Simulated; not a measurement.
One elementary step

Start structure (CH$_{6}$Cl$_{2}$Si, closed shell), relaxed at PBE0-D4/def2-TZVP:

Si1  (-0.239, -1.850, -0.467)
H2  (0.877, -1.337, 0.349)
Cl3  (0.536, -2.750, -2.127)
Cl4  (-1.281, -3.207, 0.645)
H5  (-1.169, -0.791, -0.902)
H6  (1.089, 1.454, 0.960)
C7  (0.256, 1.986, 0.500)
H8  (0.334, 3.048, 0.729)
H9  (-0.685, 1.600, 0.893)
H10  (0.285, 1.847, -0.581)
(Å)

The step: SiH₂Cl₂ ([Cl][SiH2][Cl]) + CH₄ → CH₄Cl₂Si ([CH3][SiH]([Cl])[Cl]) + H₂; bonds formed: Si1–C7, H2–H6; bonds broken: Si1–H2, H6–C7. Basis: def2-TZVPP and def2-QZVPP; cores frozen in the correlated methods. Extrapolation: Hartree–Fock as exp(−7.88 √X), correlation as X^−2.97. Energies below are by CCSD(T) at an estimated basis limit (MP2 extrapolated from triple and quadruple zeta, plus CCSD(T) − MP2 in triple zeta).

Problem. What are the electronic barrier and the energy of the step, from the start structure to the end structure? (An estimate is asked for; the value comes from the calculation.)

Solution. The calculation gives: Barrier 312.2 kJ/mol; step energy 11.9 kJ/mol (uphill); reverse barrier, their difference, 300.3 kJ/mol. Barrier and step energy count from the start structure, the reverse barrier from the end structure.

The saddle point: One imaginary mode of 1485i cm⁻¹.
| pair | start (Å) | saddle (Å) | end (Å) |
| --- | --- | --- | --- |
| Si1–C7 | 3.99 | 2.11 | 1.85 |
| H2–H6 | 2.86 | 1.11 | 0.75 |
| Si1–H2 | 1.47 | 1.65 | 3.67 |
| H6–C7 | 1.09 | 1.39 | 3.98 |

Zero-point energy (harmonic, PBE0-D4): ZPE is 172.7 kJ/mol at the start and 169.0 kJ/mol at the saddle, so the barrier goes from 312.2 to 308.5 kJ/mol.

The T1 diagnostic stays at or below 0.010. The end structure is not quite a true minimum (one mode of 28i cm⁻¹).

Labels in which every atom is bracketed show which atoms are joined, not bond orders.

For scale, one of the runs: CCSD(T)/def2-TZVPP, 241 basis functions (an equivalent command: `dft run in.yaml --threads 4`). The run took 87 s on 4 CPU threads (shared host), with 4.3 GiB of host memory at its peak.
